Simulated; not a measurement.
Input:

Input:
```yaml
crystal:
  periodic: [false, false, false]
  atoms:
    - {symbol: C, position_ang: [-2.18568327, -0.67152098, 0.33142705]}
    - {symbol: C, position_ang: [-1.89511966, 0.78299962, -0.03500248]}
    - {symbol: C, position_ang: [-0.44680375, 1.17112173, 0.30208764]}
    - {symbol: C, position_ang: [0.49618287, 0.19737720, -0.38604244]}
    - {symbol: C, position_ang: [0.25540963, -1.26240188, -0.00876345]}
    - {symbol: C, position_ang: [-1.20049614, -1.62362237, -0.34370388]}
    - {symbol: S, position_ang: [2.29606510, 0.57365878, -0.01264577]}
    - {symbol: H, position_ang: [-2.12895925, -0.79448224, 1.41755579]}
    - {symbol: H, position_ang: [-3.20509514, -0.92865547, 0.04276610]}
    - {symbol: H, position_ang: [-2.07032284, 0.94041247, -1.10326611]}
    - {symbol: H, position_ang: [-2.56613419, 1.45998009, 0.49445268]}
    - {symbol: H, position_ang: [-0.24576076, 2.19753003, -0.01157680]}
    - {symbol: H, position_ang: [-0.29886441, 1.11756157, 1.38529898]}
    - {symbol: H, position_ang: [0.47728639, 0.32084260, -1.47231402]}
    - {symbol: H, position_ang: [0.94404286, -1.92319229, -0.53796498]}
    - {symbol: H, position_ang: [0.42197224, -1.39452759, 1.06509435]}
    - {symbol: H, position_ang: [-1.33636074, -1.59397976, -1.42872252]}
    - {symbol: H, position_ang: [-1.37935492, -2.65357035, -0.03412475]}
    - {symbol: H, position_ang: [2.22322429, 0.58716659, 1.33680516]}
    - {symbol: H, position_ang: [2.28634654, 1.92265427, -0.11168588]}
basis:
  gaussian:
    orbitals: def2-TZVPD
hamiltonian:
  xc: {name: wB97X-V}
total_charge: 1
output: {forces: true}
```

Problem. Which total energy does the run end on?

Solution. -634.36937 Eh (wB97X-V/def2-TZVPD). The basis has 385 functions.

It need not be the lowest isomer of its formula.
